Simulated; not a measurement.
Values are calculated unless marked as measured or tabulated.
Db I, 105 electrons, occupied as [Rn] 5f14 6d2 7s2 7p1 (not the ground configuration).

Level of theory: scalar-relativistic Kohn-Sham, PBEsol, spin-polarised, spherical densities, finite nucleus; open shells are filled with parallel spins first (spin-orbit coupling, left out, can overturn this in heavy ions); Fermi nuclear charge, rms radius 5.96 fm (estimated from 0.836 A^(1/3) + 0.57 fm) (a radial shooting solver on a logarithmic mesh with Libxc functionals).

Energy parts (eV):
total: -1073197.06
kinetic: 1350545.51
electron-nucleus: -2797757.96
Hartree: 390190.20
exchange-correlation: -16174.81

Orbitals (lengths in bohr, moments of r in powers of bohr; r(max) is where P^2 peaks):
| orbital | occ. | eigenvalue (eV) | <r> | r(max) | <r^4> |
|---|---|---|---|---|---|
| 1s up | 1 | -161581.5 | 0.01106 | 0.006216 | 9.324e-08 |
| 1s down | 1 | -161581.5 | 0.01106 | 0.006216 | 9.324e-08 |
| 2s up | 1 | -31892.48 | 0.04636 | 0.03881 | 0.00001186 |
| 2s down | 1 | -31892.44 | 0.04636 | 0.03881 | 0.00001186 |
| 2p up | 3 | -25002.59 | 0.04521 | 0.03477 | 0.00001276 |
| 2p down | 3 | -25002.56 | 0.04521 | 0.03477 | 0.00001276 |
| 3s up | 1 | -8384.630 | 0.1203 | 0.1112 | 0.0004183 |
| 3s down | 1 | -8384.620 | 0.1203 | 0.1112 | 0.0004183 |
| 3p up | 3 | -6526.087 | 0.1279 | 0.1176 | 0.0005658 |
| 3p down | 3 | -6526.076 | 0.1279 | 0.1176 | 0.0005658 |
| 3d up | 5 | -5236.171 | 0.1173 | 0.09689 | 0.0004479 |
| 3d down | 5 | -5236.149 | 0.1173 | 0.09689 | 0.0004479 |
| 4s up | 1 | -2300.702 | 0.2573 | 0.2464 | 0.007952 |
| 4s down | 1 | -2300.673 | 0.2573 | 0.2464 | 0.007952 |
| 4p up | 3 | -1697.292 | 0.2836 | 0.2704 | 0.01205 |
| 4p down | 3 | -1697.264 | 0.2836 | 0.2704 | 0.01205 |
| 4d up | 5 | -1205.790 | 0.2928 | 0.2728 | 0.01470 |
| 4d down | 5 | -1205.758 | 0.2928 | 0.2728 | 0.01470 |
| 4f up | 7 | -725.0183 | 0.2806 | 0.2315 | 0.01414 |
| 4f down | 7 | -724.9891 | 0.2806 | 0.2315 | 0.01414 |
| 5s up | 1 | -553.6776 | 0.5154 | 0.4961 | 0.1227 |
| 5s down | 1 | -553.6112 | 0.5154 | 0.4961 | 0.1227 |
| 5p up | 3 | -356.8359 | 0.5894 | 0.5604 | 0.2153 |
| 5p down | 3 | -356.7804 | 0.5894 | 0.5604 | 0.2152 |
| 5d up | 5 | -184.0935 | 0.6748 | 0.6209 | 0.3977 |
| 5d down | 5 | -184.0358 | 0.6746 | 0.6209 | 0.3970 |
| 6s up | 1 | -87.0170 | 1.111 | 1.022 | 2.714 |
| 6s down | 1 | -86.6186 | 1.108 | 1.021 | 2.677 |
| 6p up | 3 | -40.1661 | 1.411 | 1.250 | 7.533 |
| 6p down | 3 | -39.3594 | 1.403 | 1.245 | 7.339 |
| 5f up | 7 | -26.5199 | 0.9003 | 0.7222 | 1.815 |
| 5f down | 7 | -26.3035 | 0.8957 | 0.7218 | 1.751 |
| 7s up | 1 | -8.5200 | 2.984 | 2.569 | 154.9 |
| 7s down | 1 | -7.1558 | 3.021 | 2.575 | 167.3 |
| 6d up | 2 | -5.5739 | 2.362 | 1.796 | 83.64 |
| 6d down | 0 | -4.2604 | 2.371 | 1.777 | 89.76 |
| 7p up | 1 | -2.4233 | 4.557 | 3.765 | 953.5 |
| 7p down | 0 | -1.4055 | 4.847 | 3.888 | 1307 |

The highest occupied level is 7p up at -2.423 eV. The configuration is held as typed, so some empty levels lie below it. The electron density at the nucleus is 2.133e+07 e/bohr^3 (large components only). Spin moment in Bohr magnetons: 3. The spin density at the nucleus is -25.42 e/bohr^3 (1s -0.43, 2s -1.75, 3s 0.83, 4s 0.90, 5s 0.82, 6s -44.64, 7s 18.85). The density falls to 0.001 e/bohr^3 at r = 5.15 bohr. Summed over all electrons, <r^2> = 98.46 bohr^2, which gives a Langevin (diamagnetic) susceptibility term of -78 x 10^-6 cm^3/mol.

Run time: the run behind this needed 0.4 s on one thread (processor not recorded).
